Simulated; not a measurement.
Reactions of ClH$_{5}$OSSi$_{2}$ (`O[SiH2]S[SiH2]Cl`).

Computed with an electronic-structure code on PBE0-D4/def2-TZVP structures; ΔE is electronic, products minus reactants. CCSD(T)/CBS adds triple-zeta CCSD(T) − MP2 to the extrapolated MP2 energy (def2 sets, frozen cores). This one scheme is used for every species. DFT in def2-TZVPP. One conformer a species, not always the lowest.

```csv
reaction,CCSD(T)/CBS(def2) (kJ/mol)
`O[SiH2]S[SiH2]Cl` + `N[SiH](O)O` → `O[SiH2]N[SiH](O)O` + `S[SiH2]Cl`,-1
`O[SiH2]S[SiH2]Cl` + CH₃SH → `CS[SiH2]O` + `S[SiH2]Cl`,?
`O[SiH2]S[SiH2]Cl` → `O[SiH]` + `S[SiH2]Cl`,265
`O[SiH2]S[SiH2]Cl` + `[SiH3]CS` → `O[SiH2]SC[SiH3]` + `S[SiH2]Cl`,?
`O[SiH2]S[SiH2]Cl` + CH₃OH → `CO[SiH2]S[SiH2]Cl` + H₂O,2
`O[SiH2]S[SiH2]Cl` + `CC(O)=S` → `CC(=S)O[SiH2]O` + `S[SiH2]Cl`,4
```

Problem. Fill in the missing values. (An estimate is asked.)

Solution. The program gave: `O[SiH2]S[SiH2]Cl` + CH₃SH → `CS[SiH2]O` + `S[SiH2]Cl`: +10.7 kJ/mol; `O[SiH2]S[SiH2]Cl` + `[SiH3]CS` → `O[SiH2]SC[SiH3]` + `S[SiH2]Cl`: +17.3 kJ/mol.

Largest T1 diagnostic: 0.017, for `CC(O)=S`.

Wall-clock times of runs on species here: PBE0-D4/def2-TZVP vibrational analysis (10 runs), 0.8 s to 3 min each. They ran on 2 to 4 threads of various AMD EPYC, Arm Neoverse and Intel Xeon processors (where recorded), plus one NVIDIA H100 GPU for one of the runs. Some shared hosts and GPUs; development build.
